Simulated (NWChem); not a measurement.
```
                 SMILES    formula  geometry optimised at
-  --------------------  ---------  ---------------------
A             O(C)[Te]N    CH5NOTe          PBE0/def2-SVP
B   [O+]#[C-]->[Ag][OH]     CHAgO2          PBE0/def2-SVP
C  [Cl][Bi]([TeH])[TeH]  BiH2Te2Cl          PBE0/def2-SVP
D  [Cl][In]([GeH3])[Cl]  InGeH3Cl2    PBE-D3(BJ)/def2-SVP
```

Rank by dipole moment, lowest first, as NWChem gives it at PBE/def2-SVP; def2 core potentials past Kr. Flexible species stand in one conformer each, which need not be the lowest.

A (1.63 D), C (2.55 D), B (3.04 D), D (3.77 D)
